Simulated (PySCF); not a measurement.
Level of theory: delta-SCF UKS SCAN, pcX-2 on the ionised atom, pcseg-1 elsewhere, spin-free X2C in PySCF. Geometries: GFN2-xTB; isolated species, one conformer each. Kα1 is taken as the energy difference of the 1s-hole and 2p3/2-hole states at the ground state's geometry. The 2p values add to the ΔSCF energy of one spin-free hole a correction within the shell (spin–orbit coupling, ligand field).

```
                         site  Si 2p3/2 (eV)
  silicon in `O[Si@H]1C=CCN1`         106.77
  silicon in `O=C[Si@H]1CCO1`         107.39
  silicon in `N[Si@H]1C=CCO1`         107.00
silicon in `O1[Si@H](O)CC1=C`         107.91
```

**Question.** What are the Si 1s binding energies, and the Kα1 emission energies that follow?

**Answer.** 
| site | bonded to | 1s (eV) | 2p3/2 (eV) | Kα1 = 1s − 2p3/2 (eV) |
| --- | --- | --- | --- | --- |
| silicon in `O[Si@H]1C=CCN1` | O, N, C and H | 1846.80 | 106.77 | 1740.03 |
| silicon in `N[Si@H]1C=CCO1` | O, N, C and H | 1846.96 | 107.00 | 1739.96 |
| silicon in `O=C[Si@H]1CCO1` | O, 2 C and H | 1847.21 | 107.39 | 1739.82 |
| silicon in `O1[Si@H](O)CC1=C` | 2 O, C and H | 1847.91 | 107.91 | 1740.00 |

Ranges: 1s 1.11 eV, 2p3/2 1.14 eV, Kα1 0.21 eV. A straight-line fit of 1s on 2p3/2 has slope 0.96.

Run times: 4 timed runs behind this (inputs of 12 to 13 atoms) needed 69 s to 2.6 min of wall time each, on one thread of Arm Neoverse N1 or Arm Neoverse V1. The hosts were shared, so the times are rough.
